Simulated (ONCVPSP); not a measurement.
## What one change does to a pseudopotential (neptunium, ONCV)

* Element: neptunium (Np)
* Generator: ONCVPSP 4.0.1
* Type: optimised norm-conserving Vanderbilt (ONCV)
* Functional: PBEsol
* Relativity: scalar-relativistic
* Frozen core: [Xe] 4f14 5d10
* Valence charge: 15
* Reference configuration: 5f4 6s2 6p6 6d1 7s2
* Partial waves: 6s+7s: rc 2.50 bohr, ncon 4, nbas 7, qcut 4.4 1/bohr, 2 projectors; 6p: rc 3.05 bohr, ncon 5, nbas 8, qcut 4.7 1/bohr, 2 projectors, debl 0.5 Ha; 6d: rc 3.95 bohr, ncon 5, nbas 9, qcut 3.4 1/bohr, 3 projectors, debl 3.4 Ha; 5f: rc 1.95 bohr, ncon 4, nbas 9, qcut 9.6 1/bohr, 2 projectors, debl 0.6 Ha
* Local potential: polynomial inside 1.50 bohr (lpopt 5, dvloc0 0 Ha)
* Core correction: polynomial model core, fcfact 0.3

In the p channel the program set the typed energies aside and used -0.882, 0.250 Ha.

Change: local potential polynomial inside 1.50 bohr (lpopt 2, dvloc0 0 Ha).

Cutoffs: the cutoffs (Ha) at which the residual kinetic energy of the hardest occupied pseudo-wave falls to 1 and 0.1 mHa per electron; they do not see the model core or the augmentation charge, which bear on the density cutoff. Errors are all-electron minus pseudo energies relative to the spin-unpolarised reference configuration.

Question: How do hardness, ghosts and transferability respond?

Answer: The potential gets neither clearly harder nor softer (34 Ha and 38 Ha → 34 Ha and 38 Ha); the bound ghost in s disappears; the errors of the 3 common tests hardly move; the range in which the s phases agree narrows (upper end 4.3 → 2.5). In the separable form a ghost depends on how the local part lies against the semilocal potential of the channel, so the choice of the local part can create or remove one.

| quantity | base | changed |
| --- | --- | --- |
| cutoff, loose | 34 Ha | 34 Ha |
| cutoff, tight | 38 Ha | 38 Ha |
| bound ghosts | s | none |
| GHOST(+) flags under 300 eV | p at 64.0 eV, d at 192.9 eV, d at 200.7 eV | d at 194.8 eV, d at 230.3 eV |
| tests with a reliable result | 3 of 4 | 3 of 4 |
| error for 5f4 6s2 6p6 6d1 7s1, meV [ΔE 6.86 eV] | -22 | -22 |
| error for 5f4 6s2 6p6 6d1 7s0, meV [ΔE 19.09 eV] | -118 | -119 |
| error for 5f4 6s2 6p6 6d1.5 7s1.5, meV [ΔE 1.04 eV] | -3.4 | -3.6 |
| s: phases at 2.54 bohr within 0.05 rad from the reference energy up to (Ha; the scan ends near 5) | 4.3 | 2.5 |
| p: phases at 3.09 bohr within 0.05 rad from the reference energy up to (Ha; the scan ends near 5) | 2.1 | 2.7 |
| d: phases at 4.00 bohr within 0.05 rad from the reference energy up to (Ha; the scan ends near 5) | 0.0 | 0.0 |
| f: phases at 1.97 bohr within 0.05 rad from the reference energy up to (Ha; the scan ends near 5) | to the end of the scan | to the end of the scan |
| rms error of d²Exc/dni dnj with the model core, mHa | 1.40 | 1.40 |

 A true bound ghost makes a file unfit for plane-wave use even where its test errors are small: the radial tests pick states by their node count and pass the ghost by.

The phases are scanned on a grid, which can step over a narrow ghost, so a range of agreement may be shorter than given.

Run times: of two timed runs behind this, the shorter took 7.3 s of wall time and the longer 7.4 s, on one thread (processor not recorded).
